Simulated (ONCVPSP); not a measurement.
# PBE ONCV dataset for terbium (Tb), scalar-relativistic all-electron reference.

```
Element                 : terbium
Generator               : ONCVPSP 4.0.1
Type                    : optimised norm-conserving Vanderbilt (ONCV)
Functional              : PBE
Relativity              : scalar-relativistic
Frozen core             : [Xe] 4f8
Valence charge          : 3
Reference configuration : 5d1 (charge +2)
Partial waves           : s scattering state at 0.18 Ha: rc 1.85 bohr, ncon 4, nbas 7, qcut 2.9 1/bohr, 1 projector; p scattering state at 0.37 Ha: rc 2.20 bohr, ncon 5, nbas 8, qcut 4.5 1/bohr, 1 projector; 5d: rc 2.30 bohr, ncon 4, nbas 8, qcut 3.5 1/bohr, 1 projector
Local potential         : polynomial inside 1.65 bohr (lpopt 5, dvloc0 0 Ha)
Core correction         : polynomial model core, fcfact 0.5
```

All-electron outer shells of the reference configuration (PBE, scalar-relativistic, ld1.x):

```csv
shell,level (eV),outermost node (bohr),outermost maximum (bohr)
5d,-15.18,0.77,1.85
```

(1) Is a potential produced?

Answers

(1) No. ONCVPSP 4.0.1 stopped with "optimize: ERROR ps0norm > uunorm, code will stop": the continuity conditions at rc already need more norm inside rc than the all-electron wave has, so norm conservation cannot be met. It happened in the s channel.

The ONCVPSP run behind this lasted 0.35 s of wall time on one thread (processor not recorded).
